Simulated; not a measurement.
Values are calculated unless marked as measured or tabulated.
All-electron atom: Sg9+ in [Rn] 5f11.

Code: a radial shooting solver on a logarithmic mesh with Libxc functionals. Model: Dirac Kohn-Sham, PBE, spin-unpolarised, spherical densities, finite nucleus; open shells fill j = l - 1/2 first; Fermi nuclear charge, rms radius 5.97 fm (estimated from 0.836 A^(1/3) + 0.57 fm).

Energy parts (eV):
| part | energy |
|---|---|
| total | -1108164.54 |
| kinetic | 1494992.57 |
| electron-nucleus | -2974795.24 |
| Hartree | 388595.96 |
| exchange-correlation | -16957.83 |

Orbitals (lengths in bohr, moments of r in powers of bohr; r(max) is where P^2 peaks):
| orbital | occ. | eigenvalue (eV) | r(max) |
|---|---|---|---|
| 1s1/2 | 2 | -165260.5 | 0.006081 |
| 2s1/2 | 2 | -32817.15 | 0.03845 |
| 2p1/2 | 2 | -31885.99 | 0.02596 |
| 2p3/2 | 4 | -23915.71 | 0.03693 |
| 3s1/2 | 2 | -8755.097 | 0.1098 |
| 3p1/2 | 2 | -8309.606 | 0.1004 |
| 3p3/2 | 4 | -6407.019 | 0.1218 |
| 3d3/2 | 4 | -5708.777 | 0.09255 |
| 3d5/2 | 6 | -5361.957 | 0.09793 |
| 4s1/2 | 2 | -2519.638 | 0.2431 |
| 4p1/2 | 2 | -2306.496 | 0.2377 |
| 4p3/2 | 4 | -1776.431 | 0.2773 |
| 4d3/2 | 4 | -1442.763 | 0.2635 |
| 4d5/2 | 6 | -1352.383 | 0.2741 |
| 4f5/2 | 6 | -913.3096 | 0.2261 |
| 4f7/2 | 8 | -887.3553 | 0.2306 |
| 5s1/2 | 2 | -718.7991 | 0.4885 |
| 5p1/2 | 2 | -626.8047 | 0.4953 |
| 5p3/2 | 4 | -481.1690 | 0.5714 |
| 5d3/2 | 4 | -346.2696 | 0.5961 |
| 5d5/2 | 6 | -324.7604 | 0.6185 |
| 5f5/2 | 6 | -168.6007 | 0.6841 |
| 5f7/2 | 5 | -164.3986 | 0.6970 |
| 6s1/2 | 2 | -220.6789 | 0.9793 |
| 6p1/2 | 2 | -188.3882 | 1.033 |
| 6p3/2 | 4 | -156.5587 | 1.201 |
| 6d3/2 | 0 | -114.9419 | 1.385 |
| 6d5/2 | 0 | -111.0924 | 1.436 |
| 7s1/2 | 0 | -99.8351 | 1.945 |

The highest occupied level is 6p3/2 at -156.56 eV. Summed over all electrons, <r^2> = 31.38 bohr^2, which gives a Langevin (diamagnetic) susceptibility term of -24.8 x 10^-6 cm^3/mol. For comparison, the ionisation energy in NIST's Atomic Spectra Database is 170 eV (theoretical). In exact Kohn-Sham theory the highest level is minus the ionisation energy, but local and semilocal functionals leave it too shallow, through self-interaction and a potential that decays too fast; potentials with the right tail come closer. The electron density at the nucleus is 2.053e+07 e/bohr^3.

Beside tabulated values, note that spin-unpolarised runs miss the spin-polarisation part of the exchange energy of open shells.

Timing: the run behind this needed 0.21 s of wall time on one thread (processor not recorded).
